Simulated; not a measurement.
The numbers below are computed, except where a source is named.
Problem. Orbital eigenvalues (eV) of the neptunium ion Np3+, [Rn] 5f4, of relativity; Dirac values are averaged over j with weights 2j + 1. Spin-unpolarised spherical Kohn-Sham, PBE, point nucleus unless stated (finite: rms radius 5.7436 fm), a radial shooting solver on a logarithmic mesh with Libxc functionals. A level marked "c x" has the speed of light scaled by that factor and shares open shells by 2j + 1; other Dirac levels either fill j = l - 1/2 first or share by 2j + 1.

| shell | non-rel. |
|---|---|
| 4s | -1166.7 |
| 4p | -1036.3 |
| 4d | -793.28 |
| 4f | -456.32 |
| 5s | -272.39 |
| 5p | -221.68 |
| 5d | -133.00 |
| 6s | -58.861 |
| 6p | -44.478 |
| 5f | -33.284 |
| 6d (empty) | -23.639 |
| 7s (empty) | -19.471 |

Give the values at the level "Dirac, c x 3".

Solution. 
shell       Dirac, c x 3  change of magnitude (%)
4s               -1192.3                    +2.20
4p               -1046.3                    +0.96
4d               -792.32                    -0.12
4f               -452.34                    -0.87
5s               -278.59                    +2.28
5p               -223.70                    +0.91
5d               -132.42                    -0.43
6s               -59.937                    +1.83
6p               -44.700                    +0.50
5f               -32.556                    -2.19
6d (empty)       -23.502                    -0.58
7s (empty)       -19.687                    +1.11

Time and hardware: of two timed runs behind this, the shorter took 0.16 s of wall time and the longer 0.24 s, on one thread (processor not recorded).
